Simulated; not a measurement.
The numbers below are computed, except where a source is named.
Kinetic energies: the exact non-interacting value of the Kohn-Sham orbitals and orbital-free approximations, as 100 (|E| - |E exact|)/|E exact|, negative where the magnitude is too small. Species: Hs+ [Rn] 5f14 6d5 7s2; Rg [Rn] 5f14 6d10 7s1; Cu+ [Ar] 3d10; As23+ [Ne]. Level of theory: non-relativistic Kohn-Sham, PBE, spin-polarised, spherical densities, point nucleus (a radial shooting solver on a logarithmic mesh with Libxc functionals). Every spin shell is full or empty, so the densities are truly spherical. Functionals are evaluated on that one density, not self-consistently.

functional,Hs+,Rg,Cu+,As23+
exact (hartree),37552.5,40074.9,1638.82,1903.71
Thomas-Fermi,-4.18,-4.14,-6.45,-6.28
von Weizsacker,-68.01,-68.31,-50.06,-42.68
TF + vW,+27.81,+27.55,+43.49,+51.03
TF + vW/9,-0.62,-0.62,-0.90,+0.08
TF + vW/5,+2.22,+2.20,+3.54,+5.18
LC94,+0.04,+0.04,-0.14,+0.73
APBEK,+0.06,+0.05,-0.05,+0.80
revAPBEK,+0.17,+0.17,+0.19,+1.13
Perdew 92,-0.62,-0.61,-0.89,+0.10
Thakkar,-0.85,-0.86,-0.57,+0.40
Pearson,-0.74,-0.74,-1.35,-0.88
LKT,+14.23,+14.08,+23.65,+29.48
PG1,+11.06,+10.94,+18.74,+24.11
DePristo-Kress,-0.19,-0.20,-0.22,+0.76
Ernzerhof,-0.44,-0.45,-0.51,+0.89

Timing: 4 timed runs behind this took 0.07 to 0.25 s of wall time each, on one thread (processor not recorded).
